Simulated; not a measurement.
A set of 12 reactions (group exchange), with CCSD(T)/CBS values in kJ/mol:

| reaction | ΔE |
| --- | --- |
| `BSCN` + `[SiH3]O[SiH2][SiH3]` → `B[SiH]([SiH3])O[SiH3]` + `NCS` | 125.9 |
| `ClCCCCl` + `CF` → `FCCCl` + `CCCl` | -9.1 |
| `OC(F)([SiH3])[SeH]` + `CN[SiH2]Cl` → `[SiH3]CN[SiH2]Cl` + `OC(F)[SeH]` | -15.2 |
| `ClBBr` + `CC(C)(O)F` → `CC(O)(F)BCl` + `CBr` | 138.5 |
| `CC[SiH](F)[AlH2]` + `CCCCl` → `C[CH]([AlH2])CCl` + `CC[SiH2]F` | 4.8 |
| `C[Te]/C=C/F` + BH₃ → `B[Te]C` + `C=CF` | -118.6 |
| `[SiH3][O][GaH2]` + `B1CO1` → `[GaH2][CH]1BO1` + `O[SiH3]` | 88.7 |
| `FB(F)[SiH3]` + CH₄ → `CB(F)F` + SiH₄ | -31.9 |
| `C#C/C=C\[SiH3]` + `BCO` → `C#CBCO` + `C=C[SiH3]` | -67.4 |
| `CCC[TeH]` + `[AlH2][CH2][SiH3]` → `[SiH3][CH2][AlH][TeH]` + `CCC` | -166.5 |
| `BS[CH2][GeH3]` + CH₃OH → `O[CH2][GeH3]` + `BSC` | 12.8 |
| `O[SiH2]N[Si](O)(Cl)Cl` + `C=CCO` → `C=C[Si](O)(Cl)Cl` + `OCN[SiH2]O` | 88.0 |

Isolated molecules relaxed with PBE0-D4/def2-TZVP; ΔE leaves out vibrations. CCSD(T)/CBS is the MP2 limit (def2-TZVPP, def2-QZVPP) plus CCSD(T) − MP2 in def2-TZVPP, frozen cores. This one scheme is used for every species. Double bonds are as drawn, so ΔE can hold a change between cis and trans. DFT in def2-TZVPP. B3LYP here is the variant with VWN-RPA as its local correlation; programs differ in this. Elements past krypton have def2 core potentials. For Br, Ga, Ge, Se, Te outer-core shells are correlated without core-valence functions, which leaves a few kJ/mol of doubt a bond. Scalar relativity is left out up to krypton. One conformer a species, not always the lowest. Close contacts that the SMILES don't draw, and that count in the energies: O···B 1.68 Å in `BCO`.

(1) Give the mean, mean absolute and largest difference (level minus CCSD(T)/CBS, kJ/mol) for: r2SCAN-D4, PBE0-D4, B3LYP-D4, B2PLYP, r2SCAN, PBE0, HF/def2-TZVPP, MP2/def2-TZVPP, CCSD/def2-TZVPP, CCSD(T)/def2-TZVPP, HF/def2-QZVPP, MP2/def2-QZVPP, MP2/CBS(def2), CCSD/CBS(def2). (Estimate.)

The largest T1 diagnostic in the set is 0.016, for `B1CO1` (customary mark 0.02).

CCSD(T)/CBS is a level of theory with its own doubt, and the functionals carry their triple-zeta basis error, so these figures describe this set and don't rank the functionals.

Results:

(1) The program gave:
```
             level  mean  mean absolute  largest
         r2SCAN-D4  -1.2            3.4     -9.5
           PBE0-D4  -1.4            4.3      8.9
          B3LYP-D4  -0.9            2.6     -9.9
            B2PLYP  -0.9            2.7      7.0
            r2SCAN  -1.4            3.7    -10.4
              PBE0  -2.3            5.2     10.6
     HF/def2-TZVPP  -3.3           10.0    -30.8
    MP2/def2-TZVPP   1.6            4.6     11.9
   CCSD/def2-TZVPP  -0.7            2.3      6.8
CCSD(T)/def2-TZVPP   0.1            1.8      4.5
     HF/def2-QZVPP  -3.0           10.2    -32.0
    MP2/def2-QZVPP   1.6            4.3     -9.6
     MP2/CBS(def2)   1.5            4.1     -9.5
    CCSD/CBS(def2)  -0.7            1.9     -6.2
```

Wall-clock times of runs on species here (4 to 14 atoms): PBE0-D4/def2-TZVPP single point (48 runs), 0.25 to 12 s each on 2 to 4 threads, plus one NVIDIA H100 GPU for 2 of the runs; B3LYP-D4/def2-TZVPP single point (48 runs), 0.4 to 14 s each on 2 to 4 threads, plus one NVIDIA H100 GPU for 2 of the runs; CCSD(T)/def2-QZVPP single point (7 runs), 4.6 to 87 s each on 2 threads, plus one NVIDIA H100 GPU for 2 of the runs; MP2/def2-QZVPP single point (41 runs), 4.3 to 69 s each on 2 to 4 threads, plus one NVIDIA H100 GPU for 2 of the runs; CCSD(T)/def2-TZVPP single point (48 runs), 0.55 s to 11 min each on 2 to 4 threads, plus one NVIDIA H100 GPU for 4 of the runs; PBE0-D4/def2-TZVP vibrational analysis (35 runs), 1.7 s to 5.5 min each on 2 to 4 threads, plus one NVIDIA H100 GPU for 2 of the runs. They ran on various AMD EPYC, Arm Neoverse and Intel Xeon processors (where recorded). Some hosts and some GPUs were shared, and the program was a development build.
